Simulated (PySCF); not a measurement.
All values below come from PBE-D3(BJ)/def2-TZVP // PBE-D3(BJ)/def2-SVP in PySCF 2.14.0. Isolated molecules, 0 K electronic values unless said otherwise. One relaxed conformer stands for a flexible species; it need not be the lowest. Excitations are Tamm–Dancoff values on a coarser integration grid. The basis has no diffuse functions, so Rydberg states are missing or too high.

Reference species: [Ga(Cl)3(pyridine)] (neutral, multiplicity 1).

```
Quantity                Value
-------------------  --------
S1–T1 gap (TDA)       0.01 eV
T1 excitation (TDA)   3.44 eV
LUMO                 -3.46 eV
```

After one change: the S1–T1 gap (TDA) increases by 0.28 eV; the T1 excitation (TDA) rises by 1.97 eV; the LUMO increases by 1.93 eV.

Problem. What was changed between the two runs? The new species is one of these.
(A) [Ga(Cl)3(CH3CN)]
(B) [Ga(Cl)3(O(CH3)2)]
(C) [Ga(Cl)3(H2O)]
(D) [Ga(Cl)3(N(CH3)3)]

Solution. D, [Ga(Cl)3(N(CH3)3)]
